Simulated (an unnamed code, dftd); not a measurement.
Reaction: H2SiO (oxosilane, SMILES O=[SiH2]) → HSiO (SMILES O=[SiH], doublet) + H (doublet) (the H-Si bond breaks)
Each species at its own B3LYP-D3(BJ)/def2-TZVP minimum (unnamed code).

Property: bond dissociation energy (enthalpy at 298 K, B3LYP-D3(BJ) rigid-rotor harmonic-oscillator terms), in kcal/mol. Radicals and triplets start from unrestricted determinants; spin-orbit coupling is neglected. Correlated methods leave the cores frozen. Rows without X2C or -DK are non-relativistic. CBS(X,Y): correlation extrapolated as X^-3, Hartree-Fock from the larger set (Q,5: extrapolated as (X+1)exp(-9√X)). A bracket is a step between two methods taken in the basis named. Functionals run without relativity, which enters their misses. Double hybrids freeze cores in their MP2 part. '+ core + X2C': CCSD(T) terms for core correlation (cc-pwCVTZ, 1s frozen past Ne) and scalar relativity (cc-pVTZ-DK). Where a partner has so few electrons that a lower coupled-cluster level is exact, that level stands in. The T1 diagnostic of H2OSi (O=[SiH2], singlet) reaches 0.025 in the sets run.

| level | program | bond dissociation energy (kcal/mol) | difference against the last row |
|---|---|---|---|
| PBE0/def2-TZVPD | unnamed code | 78.4 | -4.5 |
| B2GP-PLYP-D3(BJ)/def2-TZVPD | unnamed code + dftd3 | 81.0 | -1.9 |
| CCSD/cc-pV(Q+d)Z | unnamed code | 84.1 | 1.2 |
| CCSD(T)/CBS(cc-pV(T+d)Z,cc-pV(Q+d)Z) | unnamed code | 83.8 | 0.9 |
| CCSDTQ/cc-pV(D+d)Z | unnamed code | 78.1 | -4.8 |
| CCSD(T)/CBS(cc-pV(Q+d)Z,cc-pV(5+d)Z) + [CCSDT(Q) - CCSD(T)]/cc-pV(T+d)Z + core + X2C | unnamed code | 82.8 | -0.1 |
| CCSD(T)/CBS(cc-pV(Q+d)Z,cc-pV(5+d)Z) + [CCSDT(Q) - CCSD(T)]/cc-pV(T+d)Z + [CCSDTQ - CCSDT(Q)]/cc-pV(D+d)Z + core + X2C | unnamed code | 82.9 | 0.0 |
